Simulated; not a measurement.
Reactions of AlH₇OSiSn (`O[SiH2][AlH][SnH3]`).

Computed with an electronic-structure code on PBE0-D4/def2-TZVP structures; ΔE is electronic, products minus reactants. CCSD(T)/CBS is the MP2 limit (def2-TZVPP, def2-QZVPP) plus CCSD(T) − MP2 in def2-TZVPP, frozen cores. This one scheme is used for every species, atoms too. For atomizations the MP2-based limit and the directly extrapolated one differ by several kJ/mol either way, and by 10 to 25 for some Ge, Se and Sn compounds, so smaller differences from it don't rank the levels. Functionals use def2-TZVPP. No spin–orbit coupling; open shells (•) take unrestricted orbitals. Spin–orbit coupling would lower the free atoms: a little for Al, O, Si; strongly for Sn. Elements past krypton have def2 core potentials. For Ge, Sn outer-core shells are correlated without core-valence functions, so the limit isn't a true one: a few kJ/mol of doubt a bond, and 10 to 20 or more in all where bonds break to atoms. Scalar relativity is left out up to krypton. Each species was taken in one conformer, which may not be the lowest.

| reaction | HF/CBS(def2) (kcal/mol) | ωB97M-V (kcal/mol) |
| --- | --- | --- |
| `O[SiH2][AlH][SnH3]` + `CC[SiH3]` → `[SiH3][AlH][SnH3]` + `CC[SiH2]O` | -5.1 | -4.7 |
| `O[SiH2][AlH][SnH3]` + `[SiH3]S` → `[SiH3][S][SnH3]` + `O[SiH2][AlH2]` | -7.4 | -4.8 |
| `O[SiH2][AlH][SnH3]` + GeH₄ → `[GeH3][SnH3]` + `O[SiH2][AlH2]` | -1.1 | 0.2 |
| `O[SiH2][AlH][SnH3]` + `OBN[SiH3]` → `OBN[SiH2]O` + `[SiH3][AlH][SnH3]` | -6.0 | -6.1 |
| `O[SiH2][AlH][SnH3]` + `CO[SiH3]` → `O[SiH2][AlH2]` + `[SiH3]O[CH2][SnH3]` | 20.3 | 19.6 |
| `O[SiH2][AlH][SnH3]` + H₂O → `[OH][AlH][SiH2]O` + `[SnH4]` | -26.0 | -23.0 |
| `O[SiH2][AlH][SnH3]` + H–F → `O[SiH2][AlH][F]` + `[SnH4]` | -40.2 | -35.4 |
| `O[SiH2][AlH][SnH3]` + `C[SiH3]` → `C[SiH2][AlH][SnH3]` + silanol | -2.1 | -1.6 |
| `O[SiH2][AlH][SnH3]` → Al• + 7 H• + O• + Si• + Sn• | 522.1 | 717.6 |
| `O[SiH2][AlH][SnH3]` + CH₄ → `C[SiH2][AlH][SnH3]` + H₂O | 23.7 | 20.1 |

(1) Give the CCSD(T)/CBS values in the same order. (An estimate is asked.)

Largest T1 diagnostic: 0.018, for Al•.

Results:

(1) The program gave: -4.6, -4.7, 0.7, -6.2, 20.2, -20.0, -32.3, -2.0, 725.4, 19.3 kcal/mol.

Wall-clock times of runs on species here (2 to 13 atoms): PBE0-D4/def2-TZVPP single point (22 runs), 0.15 to 4.8 s each; B97M-V/def2-TZVPP single point (21 runs), 0.45 to 15 s each; MP2/def2-QZVPP single point (16 runs), 4.3 to 32 s each; PBE0-D4/def2-TZVP vibrational analysis (21 runs), 0.8 s to 2.8 min each. They ran on 2 to 4 threads of various AMD EPYC, Arm Neoverse and Intel Xeon processors (where recorded). Some hosts were shared, and the program was a development build.
